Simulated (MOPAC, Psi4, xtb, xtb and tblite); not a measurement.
Conformational energy of SMILES COc1ccsc1-c1ccc[se]1 (C9H8OSSe). Scanned: dihedral C1–O2–C3–C4; all other coordinates were relaxed at GFN2-xTB. Points at φ and −φ are mirror images. Heavy atoms are numbered in the order of the SMILES COc1ccsc1-c1ccc[se]1, hydrogens after them in the order of the atoms that carry them; the mirror image has the same energies with the sign of each dihedral reversed.

GFN1-xTB // GFN2-xTB (xtb); PM3, restricted, heats of formation // GFN2-xTB (MOPAC); GFN2-xTB (xtb and tblite); PBE-D3(BJ)/def2-SVP // GFN2-xTB (Psi4).

Energies relative to the lowest point of each profile, in kJ/mol; the last columns give the difference from PBE-D3(BJ):

```json
[
 {"φ / °": "-165", "GFN1-xTB": "25.7", "PM3": "23.0", "GFN2-xTB": "41.5", "PBE-D3(BJ)/def2-SVP": "19.6", "GFN1-xTB − PBE-D3(BJ)/def2-SVP": "6.1", "PM3 − PBE-D3(BJ)/def2-SVP": "3.4", "GFN2-xTB − PBE-D3(BJ)/def2-SVP": "21.9"},
 {"φ / °": "-150", "GFN1-xTB": "23.6", "PM3": "23.9", "GFN2-xTB": "42.2", "PBE-D3(BJ)/def2-SVP": "19.1", "GFN1-xTB − PBE-D3(BJ)/def2-SVP": "4.5", "PM3 − PBE-D3(BJ)/def2-SVP": "4.8", "GFN2-xTB − PBE-D3(BJ)/def2-SVP": "23.1"},
 {"φ / °": "-135", "GFN1-xTB": "22.3", "PM3": "22.1", "GFN2-xTB": "41.5", "PBE-D3(BJ)/def2-SVP": "20.5", "GFN1-xTB − PBE-D3(BJ)/def2-SVP": "1.8", "PM3 − PBE-D3(BJ)/def2-SVP": "1.5", "GFN2-xTB − PBE-D3(BJ)/def2-SVP": "21.0"},
 {"φ / °": "-120", "GFN1-xTB": "19.9", "PM3": "13.6", "GFN2-xTB": "34.0", "PBE-D3(BJ)/def2-SVP": "17.3", "GFN1-xTB − PBE-D3(BJ)/def2-SVP": "2.6", "PM3 − PBE-D3(BJ)/def2-SVP": "-3.7", "GFN2-xTB − PBE-D3(BJ)/def2-SVP": "16.7"},
 {"φ / °": "-105", "GFN1-xTB": "14.1", "PM3": "7.3", "GFN2-xTB": "25.8", "PBE-D3(BJ)/def2-SVP": "12.2", "GFN1-xTB − PBE-D3(BJ)/def2-SVP": "1.9", "PM3 − PBE-D3(BJ)/def2-SVP": "-5.0", "GFN2-xTB − PBE-D3(BJ)/def2-SVP": "13.5"},
 {"φ / °": "-90", "GFN1-xTB": "9.3", "PM3": "3.6", "GFN2-xTB": "19.7", "PBE-D3(BJ)/def2-SVP": "8.1", "GFN1-xTB − PBE-D3(BJ)/def2-SVP": "1.3", "PM3 − PBE-D3(BJ)/def2-SVP": "-4.5", "GFN2-xTB − PBE-D3(BJ)/def2-SVP": "11.7"},
 {"φ / °": "-75", "GFN1-xTB": "6.3", "PM3": "2.1", "GFN2-xTB": "15.5", "PBE-D3(BJ)/def2-SVP": "5.5", "GFN1-xTB − PBE-D3(BJ)/def2-SVP": "0.8", "PM3 − PBE-D3(BJ)/def2-SVP": "-3.4", "GFN2-xTB − PBE-D3(BJ)/def2-SVP": "10.0"},
 {"φ / °": "-60", "GFN1-xTB": "4.4", "PM3": "1.6", "GFN2-xTB": "11.8", "PBE-D3(BJ)/def2-SVP": "4.3", "GFN1-xTB − PBE-D3(BJ)/def2-SVP": "0.1", "PM3 − PBE-D3(BJ)/def2-SVP": "-2.7", "GFN2-xTB − PBE-D3(BJ)/def2-SVP": "7.5"},
 {"φ / °": "-45", "GFN1-xTB": "2.9", "PM3": "1.4", "GFN2-xTB": "7.6", "PBE-D3(BJ)/def2-SVP": "3.2", "GFN1-xTB − PBE-D3(BJ)/def2-SVP": "-0.4", "PM3 − PBE-D3(BJ)/def2-SVP": "-1.9", "GFN2-xTB − PBE-D3(BJ)/def2-SVP": "4.4"},
 {"φ / °": "-30", "GFN1-xTB": "1.3", "PM3": "0.8", "GFN2-xTB": "3.7", "PBE-D3(BJ)/def2-SVP": "1.7", "GFN1-xTB − PBE-D3(BJ)/def2-SVP": "-0.4", "PM3 − PBE-D3(BJ)/def2-SVP": "-0.9", "GFN2-xTB − PBE-D3(BJ)/def2-SVP": "2.0"},
 {"φ / °": "-15", "GFN1-xTB": "0.3", "PM3": "0.2", "GFN2-xTB": "0.9", "PBE-D3(BJ)/def2-SVP": "0.5", "GFN1-xTB − PBE-D3(BJ)/def2-SVP": "-0.1", "PM3 − PBE-D3(BJ)/def2-SVP": "-0.2", "GFN2-xTB − PBE-D3(BJ)/def2-SVP": "0.5"},
 {"φ / °": "0", "GFN1-xTB": "0.0", "PM3": "0.0", "GFN2-xTB": "0.0", "PBE-D3(BJ)/def2-SVP": "0.0", "GFN1-xTB − PBE-D3(BJ)/def2-SVP": "0.0", "PM3 − PBE-D3(BJ)/def2-SVP": "0.0", "GFN2-xTB − PBE-D3(BJ)/def2-SVP": "0.0"},
 {"φ / °": "15", "GFN1-xTB": "0.3", "PM3": "0.2", "GFN2-xTB": "0.9", "PBE-D3(BJ)/def2-SVP": "0.5", "GFN1-xTB − PBE-D3(BJ)/def2-SVP": "-0.1", "PM3 − PBE-D3(BJ)/def2-SVP": "-0.2", "GFN2-xTB − PBE-D3(BJ)/def2-SVP": "0.5"},
 {"φ / °": "30", "GFN1-xTB": "1.3", "PM3": "0.8", "GFN2-xTB": "3.7", "PBE-D3(BJ)/def2-SVP": "1.7", "GFN1-xTB − PBE-D3(BJ)/def2-SVP": "-0.4", "PM3 − PBE-D3(BJ)/def2-SVP": "-0.9", "GFN2-xTB − PBE-D3(BJ)/def2-SVP": "2.0"},
 {"φ / °": "45", "GFN1-xTB": "2.9", "PM3": "1.4", "GFN2-xTB": "7.6", "PBE-D3(BJ)/def2-SVP": "3.2", "GFN1-xTB − PBE-D3(BJ)/def2-SVP": "-0.4", "PM3 − PBE-D3(BJ)/def2-SVP": "-1.9", "GFN2-xTB − PBE-D3(BJ)/def2-SVP": "4.4"},
 {"φ / °": "60", "GFN1-xTB": "4.4", "PM3": "1.6", "GFN2-xTB": "11.8", "PBE-D3(BJ)/def2-SVP": "4.3", "GFN1-xTB − PBE-D3(BJ)/def2-SVP": "0.1", "PM3 − PBE-D3(BJ)/def2-SVP": "-2.7", "GFN2-xTB − PBE-D3(BJ)/def2-SVP": "7.5"},
 {"φ / °": "75", "GFN1-xTB": "6.3", "PM3": "2.1", "GFN2-xTB": "15.5", "PBE-D3(BJ)/def2-SVP": "5.5", "GFN1-xTB − PBE-D3(BJ)/def2-SVP": "0.8", "PM3 − PBE-D3(BJ)/def2-SVP": "-3.4", "GFN2-xTB − PBE-D3(BJ)/def2-SVP": "10.0"},
 {"φ / °": "90", "GFN1-xTB": "9.3", "PM3": "3.6", "GFN2-xTB": "19.7", "PBE-D3(BJ)/def2-SVP": "8.1", "GFN1-xTB − PBE-D3(BJ)/def2-SVP": "1.3", "PM3 − PBE-D3(BJ)/def2-SVP": "-4.5", "GFN2-xTB − PBE-D3(BJ)/def2-SVP": "11.7"},
 {"φ / °": "105", "GFN1-xTB": "14.1", "PM3": "7.3", "GFN2-xTB": "25.8", "PBE-D3(BJ)/def2-SVP": "12.2", "GFN1-xTB − PBE-D3(BJ)/def2-SVP": "1.9", "PM3 − PBE-D3(BJ)/def2-SVP": "-5.0", "GFN2-xTB − PBE-D3(BJ)/def2-SVP": "13.5"},
 {"φ / °": "120", "GFN1-xTB": "19.9", "PM3": "13.6", "GFN2-xTB": "34.0", "PBE-D3(BJ)/def2-SVP": "17.3", "GFN1-xTB − PBE-D3(BJ)/def2-SVP": "2.6", "PM3 − PBE-D3(BJ)/def2-SVP": "-3.7", "GFN2-xTB − PBE-D3(BJ)/def2-SVP": "16.7"},
 {"φ / °": "135", "GFN1-xTB": "22.3", "PM3": "22.1", "GFN2-xTB": "41.5", "PBE-D3(BJ)/def2-SVP": "20.5", "GFN1-xTB − PBE-D3(BJ)/def2-SVP": "1.8", "PM3 − PBE-D3(BJ)/def2-SVP": "1.5", "GFN2-xTB − PBE-D3(BJ)/def2-SVP": "21.0"},
 {"φ / °": "150", "GFN1-xTB": "23.6", "PM3": "23.9", "GFN2-xTB": "42.2", "PBE-D3(BJ)/def2-SVP": "19.1", "GFN1-xTB − PBE-D3(BJ)/def2-SVP": "4.5", "PM3 − PBE-D3(BJ)/def2-SVP": "4.8", "GFN2-xTB − PBE-D3(BJ)/def2-SVP": "23.1"},
 {"φ / °": "165", "GFN1-xTB": "25.7", "PM3": "23.0", "GFN2-xTB": "41.5", "PBE-D3(BJ)/def2-SVP": "19.6", "GFN1-xTB − PBE-D3(BJ)/def2-SVP": "6.1", "PM3 − PBE-D3(BJ)/def2-SVP": "3.4", "GFN2-xTB − PBE-D3(BJ)/def2-SVP": "21.9"},
 {"φ / °": "180", "GFN1-xTB": "27.7", "PM3": "21.6", "GFN2-xTB": "41.5", "PBE-D3(BJ)/def2-SVP": "20.5", "GFN1-xTB − PBE-D3(BJ)/def2-SVP": "7.2", "PM3 − PBE-D3(BJ)/def2-SVP": "1.1", "GFN2-xTB − PBE-D3(BJ)/def2-SVP": "21.0"}
]
```

GFN1-xTB is furthest from PBE-D3(BJ)/def2-SVP at 180 (7.2 kJ/mol, above); its mean absolute difference over the points is 2.0 kJ/mol.

PM3 is furthest from PBE-D3(BJ)/def2-SVP at -105 (-5.0 kJ/mol, below); its mean absolute difference over the points is 2.7 kJ/mol.

GFN2-xTB is furthest from PBE-D3(BJ)/def2-SVP at -150 (23.1 kJ/mol, above); its mean absolute difference over the points is 11.9 kJ/mol.
